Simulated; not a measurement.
A geometry optimisation was started from the structure below. [Zn(OH)]+ (intended: SMILES [OH][Zn+]), all coordinates scaled by 0.88.

```xyz
3

Zn    -0.7587    -0.5989    -0.6382
O      0.3353    -0.1291     0.2454
H      0.4235     0.7280     0.3927
```
Charge +1, spin multiplicity 1.

Method: PBE/def2-TZVP, restricted.

After 7 energy evaluations the energy has fallen by 43.9 kcal/mol and the intended bonds are there. The end point (Cs): minimum.

Final geometry:
```xyz
3

Zn    -0.8890    -0.6717    -0.7450
O      0.4351    -0.1531     0.3198
H      0.4541     0.8248     0.4251
```

Bonds are judged by distance (1.2 times the sum of covalent radii, 1.32 for bridging hydrogen, 1.5 where pieces are held stiffly; atoms across a flat four-ring of two O, N, S or halogen bridges, and doubly bridged s-block atoms, are not joined).

The first relaxation and Hessian took around 12 core-seconds (rough).
